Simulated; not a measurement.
The numbers below are computed, except where a source is named.
Kinetic energies: the exact non-interacting value of the Kohn-Sham orbitals and orbital-free approximations, in hartree. Species: Bi76+ [He] 2s2 2p3; Li [He] 2s1; Og [Rn] 5f14 6d10 7s2 7p6; Ga21+ [Ne]. Level of theory: non-relativistic Kohn-Sham, PBE, spin-polarised, spherical densities, point nucleus (a radial shooting solver on a logarithmic mesh with Libxc functionals). Every spin shell is full or empty, so the densities are truly spherical. Functionals are evaluated on that one density, not self-consistently.

\begin{tabular}{lrrrr}
functional & Bi76+ & Li & Og & Ga21+ \\ \hline
exact & 10837.2 & 7.41580 & 46322.7 & 1665.31 \\
Thomas-Fermi & 9982.4 & 6.6549 & 44434 & 1559.8 \\
von Weizsacker & 7240.4 & 7.2146 & 14386 & 959.22 \\
TF + vW & 17223 & 13.870 & 58819 & 2519.0 \\
TF + vW/9 & 10787 & 7.4565 & 46032 & 1666.4 \\
Perdew 92 & 10789 & 7.4581 & 46035 & 1666.6 \\
Thakkar & 10811 & 7.4599 & 45910 & 1671.8 \\
Pearson & 10564 & 7.1127 & 45979 & 1650.2 \\
LKT & 14708 & 11.689 & 52693 & 2158.6 \\
PG1 & 14076 & 11.132 & 51268 & 2068.7 \\
DePristo-Kress & 10786 & 7.3954 & 46223 & 1677.6 \\
Ernzerhof & 10921 & 7.6647 & 46111 & 1679.7 \\
\end{tabular}

Cost: 4 timed runs behind this needed 0.13 to 0.55 s of wall time each, on one thread (processor not recorded).
